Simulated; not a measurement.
Calculated with an electronic-structure code (gas phase, PBE0-D4/def2-TZVP geometries, no zero-point term in ΔE). CCSD(T)/CBS adds triple-zeta CCSD(T) − MP2 to the extrapolated MP2 energy (def2 sets, frozen cores). DFT in def2-TZVPP. HSE06 is defined as in plane-wave codes. For Ge outer-core shells are correlated without core-valence functions, which leaves a few kJ/mol of doubt a bond. Scalar relativity is left out up to krypton. Each species was taken in one conformer, which may not be the lowest.

Consider the cleavage of the Al–Ge bond: `O=[CH][GeH2][AlH2]` + `CCNC` → `CC[N](C)[AlH2]` + `O=[CH][GeH3]`.

```
             level  ΔE (kcal/mol)  difference from CCSD(T)/CBS
            PBE-D4          -11.7                          2.5
         revPBE-D4          -12.3                          1.9
           PBE0-D4          -11.9                          2.3
        r2SCANh-D4          -13.5                          0.7
          HSE06-D4          -11.7                          2.5
      CAM-B3LYP-D4          -15.5                         -1.3
           ωB97M-V          -15.1                         -0.9
               PBE          -10.6                          3.6
              PBE0          -11.0                          3.2
             HSE06          -10.9                          3.3
             BHLYP          -13.4                          0.8
           LC-ωPBE          -13.4                          0.8
  CCSD(T)/def2-SVP          -16.3                         -2.1
   CCSD/def2-TZVPP          -14.4                         -0.2
CCSD(T)/def2-TZVPP          -14.8                         -0.6
     HF/def2-QZVPP          -12.9                          1.3
       CCSD(T)/CBS          -14.2                            0
```

Largest T1 diagnostic among the species: 0.015.

In def2-TZVPP, CCSD(T) changes the Hartree–Fock value by −2.3 kcal/mol (the triples alone add −0.5 kcal/mol) and MP2 changes it by −3.8 kcal/mol. From BLYP to BHLYP (50 % exact exchange), in def2-TZVPP and without D4, ΔE moves by −1.4 kcal/mol.

CCSD(T)/CBS has its own doubt, a few kJ/mol and more with outer-core shells, so smaller differences from it don't rank the levels.

Wall-clock times of runs on species here (7 to 15 atoms): revPBE-D4/def2-TZVPP single point (4 runs), 1.7 to 2.2 s each; PBE0-D4/def2-TZVPP single point (4 runs), 2.3 to 2.8 s each; B3LYP-D4/def2-TZVPP single point (4 runs), 3.2 to 4.6 s each; CCSD(T)/def2-SVP single point (4 runs), 3.4 to 6 s each; MP2/def2-QZVPP single point (4 runs), 18 to 29 s each; PBE0-D4/def2-TZVP vibrational analysis (4 runs), 87 s to 3 min each. They ran on 2 to 4 threads of Arm Neoverse V1 or Intel Xeon Platinum 8259CL (where recorded). Some hosts were shared with other jobs. The program was a development build.
